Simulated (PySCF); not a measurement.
**A series of derivatives of [SiH3]N[SiH2]S**

Parent skeleton `[SiH3:1][NH:2][SiH2:3][SH:4]`; one hydrogen on atom 4 is replaced by X. Hydrogens on one atom are averaged.

A single conformation, non-relativistic, equivalent nuclei averaged, isolated molecule. NMR shieldings at PBE0/pcSseg-1/GIAO; geometry: GFN2-xTB; PySCF.

δ = σ(ref) − σ, references computed at the same level: 29Si (349.16 ppm), 1H (31.72 ppm) against TMS; NH3 for 15N (267.73 ppm); 33S (503.73 ppm) against CS2.

Parent (X = H): Si1 -58.9, N2 14.8, Si3 -25.3, S4 -217.5, H(Si1) 4.72, H(Si3) 5.25 ppm. Effects are Δδ = δ(X) − δ(H), positive for deshielding.

(1) Give Δδ (ppm) for X = tBu, iPr, vinyl, cPr, Ph, CH3, nPr, C2H5.

(2) Which position responds most, and to which substituents?

## Answers

(1) 
```
    X                  SMILES   Si1     N2   Si3      S4  H(Si1)  H(Si3)
  tBu  CC(C)(C)S[SiH2]N[SiH3]  +2.3  -21.9  -2.7  +171.0   +0.04   +0.30
  iPr     CC(C)S[SiH2]N[SiH3]  +2.3  -23.6  -6.0  +132.0   +0.03   +0.34
vinyl       C=CS[SiH2]N[SiH3]  +1.4  -10.9  -7.2  +174.1   +0.03   +0.07
  cPr     [SiH3]N[SiH2]SC1CC1  +2.3  -20.0  +2.5   +91.7   +0.04   +0.12
   Ph  [SiH3]N[SiH2]Sc1ccccc1  +2.5  -20.9  +0.1  +134.3   +0.11   +0.41
  CH3         CS[SiH2]N[SiH3]  +2.4  -20.0  +7.4    -0.4   +0.04   +0.04
  nPr       CCCS[SiH2]N[SiH3]  +1.9  -19.4  +7.6   +67.0   +0.03   +0.16
 C2H5        CCS[SiH2]N[SiH3]  +2.1  -20.7  +6.7   +70.5   +0.04   +0.19
```

(2) S4: from -0.4 ppm with CH3 to +174.1 ppm with vinyl.

Experimental scales use liquid or dissolved standards, which lie at an offset from isolated NH3 (liquid NH3: subtract about 20 ppm).

Cost: 9 timed runs behind this (PBE0/pcSseg-1 NMR shielding; inputs of 11 to 23 atoms) took 15 s to 1.8 min of wall time each (median 40 s), on one thread of Arm Neoverse N1 or Arm Neoverse V1. The hosts were shared with other jobs.
